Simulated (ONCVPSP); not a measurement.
Se (Z = 34): ONCV pseudisation with PBE, scalar-relativistic reference atom.

ONCVPSP 4.0.1 input, shortened (lines: element, Z, core and valence counts, functional; n l f; lmax; l rc ep ncon nbas qcut; lloc lpopt rc5 dvloc0; l nproj debl; icmod fcfact rcfact), PBE, scalar-relativistic:

```
  Se 34.00    5    3        4      upf
    1    0    2.00
    2    0    2.00
    2    1    6.00
    3    0    2.00
    3    1    6.00
    3    2   10.00
    4    0    2.00
    4    1    2.00
    2
    0    1.15    0.00    5    7    4.50
    1    1.45    0.00    4    7    5.80
    2    0.95    0.00    5    9   13.90
    4    5    0.85    0.00
    0    2    1.40
    1    1    1.70
    2    2    1.90
    3    3.75    1.60
```

All-electron outer shells of the reference configuration (PBE, scalar-relativistic, ld1.x):

| shell | level (eV) | outermost node (bohr) | outermost maximum (bohr) |
| --- | --- | --- | --- |
| 3s | -236.26 | 0.24 | 0.50 |
| 3p | -175.72 | 0.21 | 0.50 |
| 3d | -75.82 | – | 0.45 |
| 4s | -37.63 | 0.70 | 1.47 |
| 4p | -25.46 | 0.73 | 1.69 |

Problem. Is a potential produced?

Solution. No. ONCVPSP 4.0.1 stopped with "test_data: must have ncon+3 <= nbas <= ncon+5, l= 0": the input breaks a rule of the program on the basis size: nbas must lie between ncon + 3 and ncon + 5.

Time and hardware: the ONCVPSP run behind this lasted 0.01 s of wall time on one thread (processor not recorded).
